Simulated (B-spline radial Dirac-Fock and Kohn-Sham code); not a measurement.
# Form factor and incoherent scattering function of Sg⁷¹⁺

System: Sg⁷¹⁺, [Ar] 3d10 4s2 4p5 (predicted ground configuration).

Method: configuration-average Dirac-Fock orbitals. Computed with a B-spline atomic structure program. f₀ is the Fourier transform of the spherical electron density, S the Waller-Hartree incoherent function, and s = sin θ/λ.

```
s (Å⁻¹)      f₀       S
      0  35.000   0.000
   0.05  34.986   0.015
    0.1  34.943   0.058
   0.15  34.873   0.130
    0.2  34.774   0.230
   0.25  34.648   0.357
    0.3  34.496   0.510
   0.35  34.317   0.688
    0.4  34.113   0.889
   0.45  33.884   1.112
    0.5  33.632   1.356
    0.6  33.061   1.896
    0.7  32.410   2.496
    0.8  31.688   3.141
    0.9  30.907   3.819
      1  30.078   4.516
    1.1  29.212   5.224
    1.2  28.320   5.933
    1.4  26.499   7.334
    1.6  24.689   8.686
    1.8  22.945   9.974
      2  21.308  11.190
    2.5  17.784  13.890
      3  15.025  16.116
    3.5  12.823  17.984
      4  10.996  19.628
      5   8.203  22.486
      6   6.447  24.840
```

f₀ starts at the number of electrons, 35, and has fallen to half at s ≈ 2.55 Å⁻¹. The sum of ⟨r²⟩ over the electrons is 0.7704 bohr².
